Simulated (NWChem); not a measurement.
```csv
,SMILES,formula,geometry optimised at
A,O=C1OC(=C)[SiH2]1,C3H4O2Si,PBE0/def2-SVP
B,FC=C=C(F)Cl,C3HClF2,PBE-D3(BJ)/def2-SVP
C,[CH3][Ge]([CH3])([CH3])[CH3],C4H12Ge,B3LYP/6-31G* (spherical d)
D,[OH][Pb][SH],"PbH2SO, singlet",PBE0/def2-SVP
```

Question: Rank by dipole moment, lowest first, as NWChem gives it at LC-wPBE (HJS exchange hole, range parameter 0.4 per bohr)/def2-SVP; def2 core potentials past Kr. Flexible species stand in one conformer each, which need not be the lowest.

Answer: C (0.00 D), B (1.47 D), D (3.05 D), A (3.93 D)
